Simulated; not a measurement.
All-electron atom: neutral tungsten in [Xe] 4f14 5d2 6s2 7s2 (not the ground configuration). Calculated with a radial shooting solver on a logarithmic mesh with Libxc functionals: Dirac Kohn-Sham, PBE, spin-unpolarised, spherical densities, point nucleus; open shells fill j = l - 1/2 first.

X-ray form factor f0, the Fourier transform of the density (f0(0) = 74):

sin(theta)/lambda (1/angstrom)  f0 (electrons)
0.05                                    71.804
0.1                                     68.686
0.15                                    65.702
0.2                                     62.305
0.25                                    58.835
0.3                                     55.489
0.4                                     49.260
0.5                                     43.720
0.6                                     38.927
0.8                                     31.276
1                                       25.587
1.25                                    20.641
1.5                                     17.510
2                                       13.865

Time and hardware: the run behind this took 0.27 s of wall time on one thread (processor not recorded).
